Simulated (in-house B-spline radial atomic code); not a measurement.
Settings and results of a run for Sg5+. Method: Dirac-Hartree-Fock, average of configuration, Fermi nucleus of rms radius 5.96664 fm. Calculated with an all-electron radial atomic-structure program (B-spline basis).

Command:
```bash
python run_scf.py task.json out
```
Settings (nuclear radius in fm, mass in u):
```
Z                106
configuration    [Rn] 5f14 6d1
hamiltonian      dirac
method           hf
spin_polarised   False
nucleus          fermi
rms_radius       5.96664
atomic_mass      269.12849
speed_of_light   137.035999084
```

Output (hartree, bohr):
```
 radial grid: 70 intervals, B-splines of order 8, outer radius 33.6842 bohr

 iter        energy (Eh)    residual
    1      -40705.271600    3.22e+00
    2      -40716.053254    4.04e-01
    3      -40718.984201    1.14e-01
    4      -40719.120797    4.76e-02
    5      -40719.138220    1.27e-02
    6      -40719.139613    1.42e-03
    7      -40719.139636    7.83e-04
    8      -40719.139652    1.12e-04
    9      -40719.139652    3.49e-06
   10      -40719.139652    5.20e-07

 total energy                    -40719.13965
 kinetic                           54870.5816
 electron-nucleus                -109584.3916
 electron-electron                 13994.6704

 first-order corrections (not in the total)
   Gaunt                            71.4288
   retardation                      -7.3510
   frequency dependence             -1.9854
   self-energy                      65.0858
   Uehling                         -20.7909
   Wichmann-Kroll                    1.2679
   recoil                            0.0428

 orbital      occ     eigenvalue          <r>       <r^2>       <1/r>       <r^4>     <1/r^2>       r_max    small
 1s1/2      2.000     -6105.9039    0.0108774 0.000170397     162.551 8.82367e-08     82414.4    0.006084  1.79e-01
 2s1/2      2.000     -1217.9205    0.0446895  0.00244479     42.6799 1.10083e-05     15191.1     0.03843  4.35e-02
 2p1/2      2.000     -1180.4699    0.0352883  0.00161815     42.8607  5.9627e-06     5249.85     0.02602  4.39e-02
 2p3/2      4.000      -887.3182    0.0475914  0.00276671     26.9012 1.51447e-05     1000.56     0.03694  3.45e-02
 3s1/2      2.000      -326.1490     0.117511     0.01599     15.1739 0.000392484     3682.37      0.1097  1.52e-02
 3p1/2      2.000      -308.7416     0.109352   0.0141226     15.1238 0.000323104     1342.66      0.1005  1.52e-02
 3p3/2      4.000      -238.2115     0.131219   0.0200788     10.8919 0.000633726     261.325      0.1217  1.25e-02
 3d3/2      4.000      -211.5735     0.112356   0.0148332     10.7722 0.000388484     147.471     0.09262  1.23e-02
 3d5/2      6.000      -198.7945      0.11849   0.0163699     10.0665 0.000463901     124.711     0.09799  1.17e-02
 4s1/2      2.000       -93.3716     0.252738   0.0723034     6.47374  0.00747108     1048.78      0.2431  5.80e-03
 4p1/2      2.000       -85.0858     0.249043   0.0708071     6.37486   0.0073305     381.126       0.238  5.71e-03
 4p3/2      4.000       -65.2458     0.288807   0.0948504     4.96566   0.0130396     76.8302      0.2768  4.71e-03
 4d3/2      4.000       -52.3598     0.281352   0.0912103     4.78767    0.012685     42.1458      0.2633  4.47e-03
 4d5/2      6.000       -48.9604       0.2925   0.0983495      4.5373    0.014682     35.7879      0.2738  4.23e-03
 5s1/2      2.000       -24.8940     0.510202    0.291171     2.93226    0.118151     293.829      0.4905  2.05e-03
 5p1/2      2.000       -21.2750     0.522609    0.306925     2.82177    0.133557     103.102       0.498  1.94e-03
 5p3/2      4.000       -15.9265     0.603069    0.408288     2.29006    0.236658     21.0447      0.5723  1.56e-03
 4f5/2      6.000       -32.0205     0.273108   0.0862572     4.30332    0.012664     22.2252      0.2262  3.86e-03
 4f7/2      8.000       -31.0567     0.278345   0.0894409     4.20997   0.0135538     21.1576      0.2307  3.77e-03
 5d3/2      4.000       -10.5872     0.650216    0.479819      2.0723     0.34331     10.5164       0.599  1.32e-03
 5d5/2      6.000        -9.7881      0.67675    0.519498     1.97059    0.402754     8.89061      0.6219  1.23e-03
 6s1/2      2.000        -5.8617      1.08807     1.32113     1.26124     2.47611     65.5042       1.008  5.49e-04
 6p1/2      2.000        -4.5725      1.16974     1.53212     1.16156     3.38497     21.1212       1.069  4.79e-04
 6p3/2      4.000        -3.5168      1.38956     2.15668    0.934223     6.68661     4.00531       1.262  3.37e-04
 5f5/2      6.000        -3.5878     0.838256    0.824723     1.55208     1.19455     4.05814      0.6963  8.05e-04
 5f7/2      8.000        -3.4440     0.859966     0.86887     1.50989     1.33385     3.80625      0.7108  7.69e-04
 6d3/2      0.400        -2.1485      1.77353     3.54154    0.717002     18.7886      1.4695       1.553  2.02e-04
 6d5/2      0.600        -2.0807       1.8488     3.83873    0.682157     21.8748     1.23271       1.627  1.84e-04
```


For the Dirac Hamiltonian the kinetic term is c α·p + (β - 1)c².

Timing: a run of the calculation behind this took 2.1 s of wall time on one thread (processor not recorded).
